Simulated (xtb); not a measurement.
xtb input (GFN2-xTB):

```bash
xtb mol.xyz --gfn 2 --sp --chrg 0 --uhf 2
```
mol.xyz:
```
6

C     -0.00000000    -0.00000000    -1.88659538
C     -0.00000000    -0.00000000    -0.68177999
C      0.00000000     0.00000000     0.68177999
C      0.00000000     0.00000000     1.88659538
H     -0.00000000    -0.00000000    -2.94883252
H      0.00000000     0.00000000     2.94883252
```

Output:

```
-----------------------------------------------------------
     |                   =====================                   |
     |                           x T B                           |
     |                   =====================                   |
     |                         S. Grimme                         |
     |          Mulliken Center for Theoretical Chemistry        |
     |                    University of Bonn                     |
      -----------------------------------------------------------

   xtb is free software: you can redistribute it and/or modify it under
   the terms of the GNU Lesser General Public License as published by
   the Free Software Foundation, either version 3 of the License, or
   (at your option) any later version.

   xtb is distributed in the hope that it will be useful,
   but WITHOUT ANY WARRANTY; without even the implied warranty of
   MERCHANTABILITY or FITNESS FOR A PARTICULAR PURPOSE.  See the
   GNU Lesser General Public License for more details.

   Cite this work as:
   * C. Bannwarth, E. Caldeweyher, S. Ehlert, A. Hansen, P. Pracht,
     J. Seibert, S. Spicher, S. Grimme, WIREs Comput. Mol. Sci., 2020, 11,
     e01493. DOI: 10.1002/wcms.1493

   for GFN2-xTB:
   * C. Bannwarth, S. Ehlert and S. Grimme., J. Chem. Theory Comput., 2019,
     15, 1652-1671. DOI: 10.1021/acs.jctc.8b01176
   for GFN1-xTB:
   * S. Grimme, C. Bannwarth, P. Shushkov, J. Chem. Theory Comput., 2017,
     13, 1989-2009. DOI: 10.1021/acs.jctc.7b00118
   for GFN0-xTB:
   * P. Pracht, E. Caldeweyher, S. Ehlert, S. Grimme, ChemRxiv, 2019, preprint.
     DOI: 10.26434/chemrxiv.8326202.v1
   for GFN-FF:
   * S. Spicher and S. Grimme, Angew. Chem. Int. Ed., 2020, 59, 15665-15673.
     DOI: 10.1002/anie.202004239

   for ALPB and GBSA implicit solvation:
   * S. Ehlert, M. Stahn, S. Spicher, S. Grimme, J. Chem. Theory Comput.,
     2021, 17, 4250-4261. DOI: 10.1021/acs.jctc.1c00471

   for ddCOSMO and CPCM-X implicit solvation:
   * M. Stahn, S. Ehlert, S. Grimme, J. Phys. Chem. A,
     2023, XX, XXXX-XXXX. DOI: 10.1021/acs.jpca.3c04382

   for DFT-D4:
   * E. Caldeweyher, C. Bannwarth and S. Grimme, J. Chem. Phys., 2017,
     147, 034112. DOI: 10.1063/1.4993215
   * E. Caldeweyher, S. Ehlert, A. Hansen, H. Neugebauer, S. Spicher,
     C. Bannwarth and S. Grimme, J. Chem. Phys., 2019, 150, 154122.
     DOI: 10.1063/1.5090222
   * E. Caldeweyher, J.-M. Mewes, S. Ehlert and S. Grimme, Phys. Chem. Chem. Phys.
     2020, 22, 8499-8512. DOI: 10.1039/D0CP00502A

   for sTDA-xTB:
   * S. Grimme and C. Bannwarth, J. Chem. Phys., 2016, 145, 054103.
     DOI: 10.1063/1.4959605

   in the mass-spec context:
   * V. Asgeirsson, C. Bauer and S. Grimme, Chem. Sci., 2017, 8, 4879.
[...]
 transition dipole moment (au) for excitation:           9          10
     X       Y       Z
   0.0000  -0.0000  -1.0285  total (au/Debye):    1.028   2.614
 dE (eV)             :    4.891
 oscillator strength :  0.17925E+00

 SCC (total)                   0 d,  0 h,  0 min,  0.002 sec
 SCC setup                      ...        0 min,  0.000 sec (  3.452%)
 Dispersion                     ...        0 min,  0.000 sec (  1.629%)
 classical contributions        ...        0 min,  0.000 sec (  0.687%)
 integral evaluation            ...        0 min,  0.000 sec ( 13.497%)
 iterations                     ...        0 min,  0.001 sec ( 43.268%)
 molecular gradient             ...        0 min,  0.000 sec ( 22.893%)
 printout                       ...        0 min,  0.000 sec ( 14.152%)

         :::::::::::::::::::::::::::::::::::::::::::::::::::::
         ::                     SUMMARY                     ::
         :::::::::::::::::::::::::::::::::::::::::::::::::::::
         :: total energy              -9.251337062837 Eh    ::
         :: gradient norm              0.338823930407 Eh/a0 ::
         :: HOMO-LUMO gap              0.000000000000 eV    ::
         ::.................................................::
         :: SCC energy                -9.548828403132 Eh    ::
         :: -> isotropic ES            0.001155764745 Eh    ::
         :: -> anisotropic ES         -0.001583139827 Eh    ::
         :: -> anisotropic XC          0.017695110231 Eh    ::
         :: -> dispersion             -0.002415336566 Eh    ::
         :: repulsion energy           0.297491340295 Eh    ::
         :: add. restraining           0.000000000000 Eh    ::
         :: total charge              -0.000000000000 e     ::
         :::::::::::::::::::::::::::::::::::::::::::::::::::::

           -------------------------------------------------
          |                Property Printout                |
           -------------------------------------------------

    * Orbital Energies and Occupations

         #    Occupation            Energy/Eh            Energy/eV
      -------------------------------------------------------------
         1        2.0000           -0.6233438             -16.9620
         2        2.0000           -0.6133254             -16.6894
         3        2.0000           -0.5655422             -15.3892
         4        2.0000           -0.5142682             -13.9940
         5        2.0000           -0.4855312             -13.2120
         6        2.0000           -0.4644742             -12.6390
         7        2.0000           -0.4644742             -12.6390
         8        1.5000           -0.4028439             -10.9619
         9        1.5000           -0.4028439             -10.9619
        10        0.5000           -0.2231022              -6.0709 (HOMO)
        11        0.5000           -0.2231022              -6.0709 (LUMO)
        12                         -0.0645309              -1.7560
        13                         -0.0645309              -1.7560
Note: The following floating-point exceptions are signalling: IEEE_UNDERFLOW_FLAG IEEE_DENORMAL
normal termination of xtb
        14                          0.0252714               0.6877
        15                          0.1654447               4.5020
        16                          0.4101412              11.1605
        17                          1.2500807              34.0164
        18                          1.6396425              44.6169
      -------------------------------------------------------------
                  HL-Gap            0.0000000 Eh            0.0000 eV
             Fermi-level           -0.3129730 Eh           -8.5164 eV

     #   Z          covCN         q      C6AA      α(0)
     1   6 C        1.909    -0.083    33.378     9.330
     2   6 C        1.963     0.006    30.907     8.978
     3   6 C        1.963     0.006    30.907     8.978
     4   6 C        1.909    -0.083    33.378     9.330
     5   1 H        0.927     0.077     2.014     2.219
     6   1 H        0.927     0.077     2.014     2.219

 Mol. C6AA /au·bohr⁶  :        650.790601
 Mol. C8AA /au·bohr⁸  :      17371.152296
 Mol. α(0) /au        :         41.055463

Wiberg/Mayer (AO) data.
largest (>0.10) Wiberg bond orders for each atom

 ---------------------------------------------------------------------------
     #   Z sym  total        # sym  WBO       # sym  WBO       # sym  WBO
 ---------------------------------------------------------------------------
     1   6 C    3.074 --     2 C    1.981     5 H    0.972     3 C    0.116
     2   6 C    3.604 --     1 C    1.981     3 C    1.487     4 C    0.116
     3   6 C    3.604 --     4 C    1.981     2 C    1.487     1 C    0.116
     4   6 C    3.074 --     3 C    1.981     6 H    0.972     2 C    0.116
     5   1 H    0.994 --     1 C    0.972
     6   1 H    0.994 --     4 C    0.972
 ---------------------------------------------------------------------------

Topologies differ in total number of bonds
Writing topology from bond orders to xtbtopo.mol

molecular dipole:
                 x           y           z       tot (Debye)
 q only:        0.000       0.000       0.000
   full:       -0.000      -0.000       0.000       0.000
molecular quadrupole (traceless):
                xx          xy          yy          xz          yz          zz
 q only:       -1.334       0.000      -1.334       0.000       0.000       2.669
  q+dip:       -4.759       0.000      -4.759      -0.000      -0.000       9.518
   full:       -2.724      -0.000      -2.724      -0.000       0.000       5.449

           -------------------------------------------------
          | TOTAL ENERGY               -9.251337062837 Eh   |
          | GRADIENT NORM               0.338823930407 Eh/α |
          | HOMO-LUMO GAP               0.000000000000 eV   |
           -------------------------------------------------

------------------------------------------------------------------------
------------------------------------------------------------------------
 total:
 SCF:
```
